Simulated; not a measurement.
## Relative stability

The two ends of one reaction step of C$_{2}$H$_{10}$OSi, closed shell (PBE0-D4/def2-TZVP).

A:

```
14
angstrom
Si -0.8153 0.8241 -0.0978
H 2.7097 -1.9185 -0.6313
O 0.0306 -0.4585 0.4967
C -0.3580 -1.1536 1.6566
H -2.2155 0.4045 -0.4013
H -0.8869 1.9007 0.9341
H 2.0990 -1.5394 -0.4235
C 0.0635 1.4064 -1.6237
H -0.3629 -0.4981 2.5354
H 0.3579 -1.9591 1.8309
H -1.3557 -1.5948 1.5460
H 0.1060 0.6126 -2.3726
H 1.0854 1.7121 -1.3887
H -0.4577 2.2619 -2.0608
```

B:

```xyz
14
angstrom
Si -0.5476 -0.3127 0.2226
H 0.6059 -1.0288 -0.3912
O -1.2928 -1.2588 1.3397
C -0.6222 -1.7549 2.4740
H -1.5665 0.0033 -0.8034
H -0.0325 0.9377 0.8483
H 1.7276 1.3364 -1.8030
C 0.9611 1.8196 -2.4088
H 0.2238 -2.3939 2.1938
H -1.3272 -2.3513 3.0555
H -0.2495 -0.9421 3.1086
H 0.3711 1.0617 -2.9237
H 1.4375 2.4678 -3.1438
H 0.3114 2.4162 -1.7687
```

Computed with an electronic-structure code (basis: def2-TZVPP); correlated methods freeze the cores. B3LYP uses VWN-RPA correlation.

Which structure is lower at CCSD(T), and by how much? (To be estimated.)

By the calculation: B, by 0.210 eV (electronic energy, against the other). By their contacts, A is a complex of C₂H₈OSi (CO[SiH2]C) + H₂ and B is a complex of CH₆OSi ([CH3][O][SiH3]) + CH₄.

All methods give the same order:

| method | E(B) − E(A) (eV) |
| --- | --- |
| SPW92 | -0.127 |
| PBE-D4 | -0.157 |
| BLYP-D4 | -0.189 |
| r2SCAN-D4 | -0.166 |
| B97M-V | -0.214 |
| PBE0-D4 | -0.183 |
| B3LYP-D4 | -0.215 |
| r2SCAN0-D4 | -0.186 |
| BHLYP-D4 | -0.254 |
| CAM-B3LYP-D4 | -0.228 |
| wB97X-V | -0.206 |
| wB97M-V | -0.178 |
| B2PLYP | -0.231 |
| PBE-QIDH | -0.193 |
| RPA on PBE | -0.238 |
| HF | -0.395 |
| MP2 | -0.162 |
| CCSD | -0.244 |
| CCSD(T) | -0.210 |

T1 diagnostic: at most 0.011.

Labels in which every atom is bracketed show which atoms are joined, not bond orders.

For scale, one of the runs: CCSD(T)/def2-TZVPP, 275 basis functions, launched by `dft run in.yaml --threads 8 --pin off --events-out ev --progress --plain --max-ram 19148MiB`. Hardware: 8 CPU threads of an Intel Xeon 6975P-C, shared host. Wall time 27 s; peak host memory 8.3 GiB.
